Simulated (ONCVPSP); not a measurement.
# Ac (Z = 89): one change to an ONCV potential, before and after

- Element: actinium
- Generator: ONCVPSP 4.0.1
- Type: optimised norm-conserving Vanderbilt (ONCV)
- Functional: PBE
- Relativity: scalar-relativistic
- Frozen core: [Xe] 4f14 5d10
- Valence charge: 11
- Reference configuration: 6s2 6p6 6d1 7s1 (charge +1)
- Partial waves: 6s+7s: rc 2.65 bohr, ncon 4, nbas 7, qcut 3.4 1/bohr, 2 projectors; 6p: rc 3.35 bohr, ncon 4, nbas 7, qcut 4.7 1/bohr, 2 projectors, debl 0.5 Ha; 6d: rc 2.85 bohr, ncon 4, nbas 7, qcut 3.2 1/bohr, 2 projectors, debl 3.6 Ha; f scattering state at 0.04 Ha: rc 3.30 bohr, ncon 4, nbas 8, qcut 3.2 1/bohr, 2 projectors, debl 1 Ha
- Local potential: polynomial inside 1.65 bohr (lpopt 4, dvloc0 4 Ha)
- Core correction: none

In the p channel the program set the typed energies aside and used -0.951, 0.050 Ha. In the f channel the program set the typed energies aside and used -0.206, 0.794 Ha.

Change: d: nproj 1.

Cutoffs: the cutoffs (Ha) at which the residual kinetic energy of the hardest occupied pseudo-wave falls to 1 and 0.1 mHa per electron; they do not see the model core or the augmentation charge, which bear on the density cutoff. Errors are all-electron minus pseudo energies relative to the spin-unpolarised reference configuration.

**Question.** How do hardness, ghosts and transferability respond?

**Answer.** The potential gets neither clearly harder nor softer (5.6 Ha and 18 Ha → 5.6 Ha and 18 Ha); the errors of the 4 common tests hardly move; neither file shows a bound ghost.

```csv
quantity,base,changed
"cutoff, loose",5.6 Ha,5.6 Ha
"cutoff, tight",18 Ha,18 Ha
bound ghosts,none,none
GHOST(+) flags under 300 eV,none,none
"error for 6s2 6p6 6d1 7s2, meV [ΔE -6.26 eV]",+1.0,+1.2
"error for 6s2 6p6 6d1 7s0, meV [ΔE 11.25 eV]",-3.2,-2.8
"error for 6s2 6p6 6d0 7s0, meV [ΔE 28.33 eV]",+13,+13
"error for 6s2 6p6 6d2 7s0, meV [ΔE 1.30 eV]",-12,-12
s: phases at 2.68 bohr within 0.05 rad from the reference energy up to (Ha; the scan ends near 5),2.8,2.8
p: phases at 3.41 bohr within 0.05 rad from the reference energy up to (Ha; the scan ends near 5),2.2,2.2
d: phases at 2.90 bohr within 0.05 rad from the reference energy up to (Ha; the scan ends near 5),1.6,0.9
f: phases at 3.35 bohr within 0.05 rad from the reference energy up to (Ha; the scan ends near 5),2.1,2.1
```

Base: The cutoffs count occupied waves only; projector 2 of the f channel, the hardest unoccupied one, needs 31 Ha at the loose tolerance. Changed file: The cutoffs count occupied waves only; projector 2 of the f channel, the hardest unoccupied one, needs 31 Ha at the loose tolerance.

Timing: of two timed runs behind this, the shorter took 7.6 s of wall time and the longer 8.3 s, on one thread (processor not recorded).
